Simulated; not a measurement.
Consider the cleavage of the Sn–Si bond: `C[SiH2][SnH2][CH3]` + `C=N` → `C=[N][SnH2][CH3]` + `C[SiH3]`.

Isolated molecules relaxed with PBE0-D4/def2-TZVP; ΔE leaves out vibrations. CCSD(T)/CBS adds triple-zeta CCSD(T) − MP2 to the extrapolated MP2 energy (def2 sets, frozen cores). This one scheme is used for every species. Functionals use def2-TZVPP. B3LYP here is the variant with VWN-RPA as its local correlation; programs differ in this. def2 core potentials past Kr. For Sn outer-core shells are correlated without core-valence functions, which leaves a few kJ/mol of doubt a bond. Each species was taken in one conformer, which may not be the lowest.

```
         level  ΔE (kJ/mol)
     r2SCAN-D4         29.9
         B3LYP         25.4
 HF/def2-QZVPP         17.3
MP2/def2-QZVPP         24.2
```

(1) What does CCSD(T)/CBS give? (Estimate.)

Largest T1 diagnostic among the species: 0.013.

Results:

(1) The program gave: +28.9 kJ/mol. The listed levels differ from it by 1.0, -3.5, -11.6, -4.7 kJ/mol.

In def2-TZVPP, CCSD(T) changes the Hartree–Fock value by +8.4 kJ/mol (the triples alone add −0.7 kJ/mol) and MP2 changes it by +4.9 kJ/mol.

CCSD(T)/CBS has its own doubt, a few kJ/mol and more with outer-core shells, so smaller differences from it don't rank the levels.

Wall times of runs on species here (5 to 14 atoms): PBE0-D4/def2-TZVPP single point (4 runs), 0.7 to 2.4 s each on 2 to 4 threads, plus one NVIDIA H100 GPU for one of the runs; CCSD(T)/def2-QZVPP single point, 21 s on 2 threads. They ran on AMD EPYC 7R13 or Arm Neoverse V2 (where recorded). Some hosts and some GPUs were shared with other jobs. The program was a development build.
